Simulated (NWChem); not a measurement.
# BNH₆; SMILES of its parts B.N

```xyz
8

B      0.0000     0.0000     0.9258
H      1.1609     0.2125     1.2515
H     -0.7645     0.8992     1.2515
H     -0.3965    -1.1116     1.2515
N      0.0000     0.0000    -0.7099
H      0.6142    -0.7264    -1.0797
H      0.3220     0.8951    -1.0797
H     -0.9362    -0.1687    -1.0797
```
Atoms are numbered in this order, from 1.

Program: NWChem. Pople sets run with spherical d functions. All runs use the structure optimised with PBE0/def2-SVP. Vertical excitations in the gas phase; the lowest state need not have the same character in each row.

For level CAM-B3LYP/6-31G*, full TDDFT:

| Item | Value |
|---|---|
| lowest excitation, singlet (eV) | 7.60 |
| lowest triplet (eV) | 7.42 |
| orbital gap (eV) | 10.98 |

Problem. Estimate the same quantities for level B3LYP/6-31G*, full TDDFT.

Solution. lowest excitation, singlet (eV): 6.87
lowest triplet (eV): 6.74
orbital gap (eV): 7.94
